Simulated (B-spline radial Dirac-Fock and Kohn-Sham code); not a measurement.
## Scattering functions of Am²⁹⁺

System: Am²⁹⁺, configuration [Kr] 4d10 4f14 5s2 5p4.

Input of the calculation (task.json; shells as n, l, electrons):

```json
{"items": [{
  "Z": 95,
  "q": 29,
  "cfg": [[1, 0, 2], [2, 0, 2], [2, 1, 6], [3, 0, 2], [3, 1, 6], [3, 2, 10], [4, 0, 2], [4, 1, 6], [4, 2, 10], [4, 3, 14], [5, 0, 2], [5, 1, 4]],
  "A": 243,
  "rrms": 5.9048,
  "do": ["scatter"],
  "s": [0.0, 0.05, 0.1, 0.15, 0.2, 0.25, 0.3, 0.35, 0.4, 0.45, 0.5, 0.6, 0.7, 0.8, 0.9, 1.0, 1.1, 1.2, 1.4, 1.6, 1.8, 2.0, 2.5, 3.0, 3.5, 4.0, 5.0, 6.0],
  "pz": [0, 0.1, 0.2, 0.3, 0.4, 0.5, 0.6, 0.8, 1.0, 1.2, 1.4, 1.6, 1.8, 2.0, 2.5, 3.0, 4.0, 5.0, 7.0, 10.0, 15.0, 20.0, 30.0, 40.0, 60.0, 100.0],
  "hv_scatter": [5000, 10000, 20000, 50000, 100000, 200000, 500000, 1000000]
}]}
```

Launch: `python xray_run.py task.json out`

Method: Dirac-Fock orbitals of the configuration average with a finite nucleus. Computed with a B-spline atomic structure program. f₀ is the Fourier transform of the spherical electron density, S the Waller-Hartree incoherent function, and s = sin θ/λ. The electron scattering factor follows from the Mott-Bethe formula f_e = 0.023934 Å⁻¹·(Z − f₀)/s².

```
s (Å⁻¹)      f₀       S  f_e (Å)
      0  66.000   0.000        –
   0.05  65.873   0.110  278.854
    0.1  65.493   0.436   70.621
   0.15  64.870   0.963   32.050
    0.2  64.017   1.669   18.539
   0.25  62.951   2.526   12.273
    0.3  61.694   3.504    8.857
   0.35  60.271   4.572    6.785
    0.4  58.707   5.703    5.429
   0.45  57.030   6.873    4.488
    0.5  55.266   8.062    3.804
    0.6  51.582  10.442    2.887
    0.7  47.839  12.769    2.304
    0.8  44.183  15.006    1.900
    0.9  40.713  17.134    1.604
      1  37.488  19.142    1.376
    1.1  34.535  21.028    1.196
    1.2  31.856  22.798    1.050
    1.4  27.274  26.037    0.827
    1.6  23.609  28.966    0.667
    1.8  20.723  31.670    0.549
      2  18.486  34.201    0.458
    2.5  14.893  39.885    0.307
      3  12.730  44.501    0.219
    3.5  10.942  47.992    0.164
      4   9.292  50.620    0.128
      5   6.757  54.377    0.084
      6   5.383  57.004    0.060
```

f₀ starts at the number of electrons, 66, and has fallen to half at s ≈ 1.16 Å⁻¹. The sum of ⟨r²⟩ over the electrons is 6.926 bohr². For an ion f_e diverges as s goes to zero, because of the net charge.
